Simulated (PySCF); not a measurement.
Run record: geometry optimisation, `C[As]([C@@H]([AlH2])C)C`.

Method: PBE0-D3(BJ)/def2-SVP geometry optimisation, gas phase (PySCF 2.14.0). Start geometry: GFN2-xTB. A driver script takes a list of jobs; this job's settings line and coordinates (Å) are shown.

Input:
```
{"job": {"xc": "PBE0", "basis": "def2-SVP", "d3": "d3bj", "grid": 1, "kind": "geom"}, "charge": 0, "multiplicity": 1}
C      1.745391    -1.063366     1.284953
C      0.681637    -0.967629     0.171829
Al     1.220436     0.568897    -0.992563
As    -1.117681    -0.528402     0.961928
C     -2.077615    -0.525706    -0.765409
C     -0.863366     1.430002     1.038452
H      2.657550    -1.533305     0.912204
H      2.013724    -0.063326     1.639827
H      1.386797    -1.638876     2.143095
H      0.557602    -1.968352    -0.272205
H      2.303536     1.527430    -0.416092
H      0.680635     0.906705    -2.411602
H     -2.243982    -1.544408    -1.113655
H     -3.047054    -0.038448    -0.666870
H     -1.482938     0.008702    -1.510613
H     -1.801434     1.948722     1.233172
H     -0.156368     1.701117     1.821951
H     -0.465630     1.786560     0.076623
```

Output:
```
step   0  E = -2636.88991493  max force = 0.015403
step   1  E = -2636.89549646  max force = 0.002421
step   2  E = -2636.89598491  max force = 0.001871
step   3  E = -2636.89642462  max force = 0.001897
step   4  E = -2636.89661770  max force = 0.001130
step   5  E = -2636.89673806  max force = 0.000620
step   6  E = -2636.89680214  max force = 0.000614
step   7  E = -2636.89682549  max force = 0.000344
step   8  E = -2636.89683616  max force = 0.000184
optimisation converged
```

Energies in Eh; «max force» is the largest Cartesian gradient component in Eh/bohr.

Problem. Give the first gradient maximum in eV/Å.

Solution. With 1 Eh/bohr = 51.422 eV/Å, 0.792 eV/Å.

In short: final energy -2636.89684 Eh after 8 steps; dipole 0.72 D.

Problem. Give the final coordinates.

Solution. 0.286 Å rms from the input after alignment:
```
atom  x, y, z in Å
C1     1.7261   -1.2717    1.3411
C2     0.7807   -0.8663    0.2101
Al3    1.2868    0.7138   -0.8331
As4   -1.0081   -0.3678    0.9411
C5    -2.0672   -0.6289   -0.6943
C6    -0.8575    1.6119    0.8083
H7     2.6797   -1.6607    0.9479
H8     1.9803   -0.4178    1.9910
H9     1.2965   -2.0532    1.9915
H10    0.5675   -1.7297   -0.4448
H11    2.3636    1.7339   -0.2478
H12    0.6593    0.9801   -2.2753
H13   -2.1818   -1.7088   -0.8688
H14   -3.0679   -0.1955   -0.5516
H15   -1.5988   -0.1724   -1.5789
H16   -1.8151    2.0563    1.1183
H17   -0.0829    1.9825    1.4967
H18   -0.6679    2.0014   -0.2120
```

Time: 2.4 min; peak memory 0.77 GiB. Hardware: Arm Neoverse N1, one thread, no GPU (shared host).
Labels such as C1 count atoms from 1, the log's own numbers from 0.
